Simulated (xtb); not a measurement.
sodium chloride (ClNa), singlet, geometry from GFN2-xTB (such geometries of metal compounds can be far from the true shape).

xtb was given this input:
```
$ xtb mol.xyz --gfn 1 --json

# file mol.xyz
2

Na    -0.00000000    -0.00000000    -1.36328114
Cl     0.00000000     0.00000000     0.88212309
```

Problem. Estimate the dipole moment that GFN1-xTB run with xtb returns for this input.

Solution. 9.37 D

Problem. What total energy does GFN1-xTB give?

Solution. -4.6028 Eh

Problem. Estimate the HOMO-LUMO gap that GFN1-xTB returns for this input.

Solution. 6.07 eV

Problem. Predict the Mulliken charges in atom order from GFN1-xTB.

Solution. Na1 0.72, Cl2 -0.72
